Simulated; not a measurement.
Input:

Input:
```yaml
crystal:
  periodic: [false, false, false]
  atoms:
    - {symbol: B, position_ang: [0.14414957, -0.00616732, -0.00768719]}
    - {symbol: H, position_ang: [-0.40731316, -1.05719127, -0.00044344]}
    - {symbol: H, position_ang: [-0.31343467, 1.08802789, 0.03887940]}
basis:
  gaussian:
    orbitals: def2-TZVP
magnetization: {spin_polarized: true, initial_magnetization: 1}
correlation: {method: mp2, electrons: outside_noble_gas}
relax: {f_tol: 0.003, max_steps: 100}
```

**Question.** What final total energy does it print?

**Answer.** -25.83799 Eh (MP2/def2-TZVP). The basis has 43 functions.
